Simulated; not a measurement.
Polarisability of neutral curium, [Rn] 5f7 6d1 7s2, at imaginary frequency. All-electron calculation, scalar-relativistic Kohn-Sham, LDA (Slater exchange, VWN5 correlation), spin-polarised, spherical densities, finite nucleus; open shells are filled with parallel spins first (spin-orbit coupling, left out, can overturn this in heavy ions); Fermi nuclear charge, rms radius 5.8153 fm. Program: a radial shooting solver on a logarithmic mesh with Libxc functionals. Response by self-consistent Sternheimer equations with the Hartree and adiabatic LDA kernel, the relativistic mass of each level held fixed and spin-orbit coupling left out.

w (hartree)  alpha1(iw) (bohr^3)
0.00266                    127.1
0.0143                     125.1
0.0360                     116.4
0.0697                     99.22
0.118                      76.06
0.186                      52.67
0.280                      34.20
0.413                      21.72
0.605                      13.82
0.892                      8.783
1.35                       5.389
2.12                       3.036
3.59                       1.473
6.94                      0.5452
17.5                      0.1199

Static values: alpha1 = 127.2 bohr^3 (18.84 angstrom^3; uncoupled 245.0). C6 = 1907, triple-dipole C9 = 165000 atomic units. One-pole (London) frequency 4 C6 / (3 alpha1^2) = 0.157 hartree, against 0.096 for minus the highest occupied eigenvalue. Recommended static value: 144 bohr^3 (Schwerdtfeger and Nagle, 2023 table).

Timing: the calculation behind this took 2.7 s (wall time) on one thread (processor not recorded).
